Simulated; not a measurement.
Someone meant to run B3LYP/3-21G on Br₂Ge (SMILES [Br][Ge][Br]), singlet, geometry from GFN2-xTB.

The program was given this input:
Input:
```yaml
crystal:
  periodic: [false, false, false]
  atoms:
    - {symbol: Ge, position_ang: [0.01682949, 0.00687689, 1.03311619]}
    - {symbol: Br, position_ang: [1.00009172, -1.51961211, -0.47860423]}
    - {symbol: Br, position_ang: [-1.01547868, 1.51332467, -0.46595914]}
basis:
  gaussian:
    orbitals: 3-21G.json
hamiltonian:
  xc: b3lyp
magnetization: {spin_polarized: true, initial_magnetization: 2}
```
The basis file holds 3-21G in the JSON format of the Basis Set Exchange.

The log (banner, timings and long lists left out):

```
Functional definition: B3LYP
586 factors; integrals over basis functions are off by at most 1.9e-4 eV
mean field evaluation 1: about -195665.5082 eV, gradient 5.8e0 eV
mean field evaluation 2: about -195665.2999 eV, gradient 7.7e0 eV
mean field evaluation 4: about -195665.7772 eV, gradient 9.7e-2 eV
mean field evaluation 8: about -195665.7787 eV, gradient 2.4e-3 eV
mean field evaluation 16: about -195665.7787 eV, gradient 5.7e-5 eV
mean field -195665.77872051 eV, -7190.5847409504 hartree, gradient 5.7e-5 eV, S^2 2.002950; 1 other end points of the search recorded, 0 dependent functions left out
reference -195665.77891235 eV, -7190.5847480004 hartree; 52, 50 occupied and 17, 19 virtual orbitals, 586 factors
Total energy: -195665.77891235 eV, -7190.5847480004 hartree
```

Question: Diagnose this run.

Answer: 2 unpaired electrons were typed, another state of the same parity. The run ends without an error, but with the wrong result: -7190.58475 Eh against -7190.67671 Eh for the correct input (57.70 kcal/mol). Signs: <S^2> 2.00 in place of 0.00. Mend: 0.
```diff
   xc: b3lyp
-magnetization: {spin_polarized: true, initial_magnetization: 2}
```
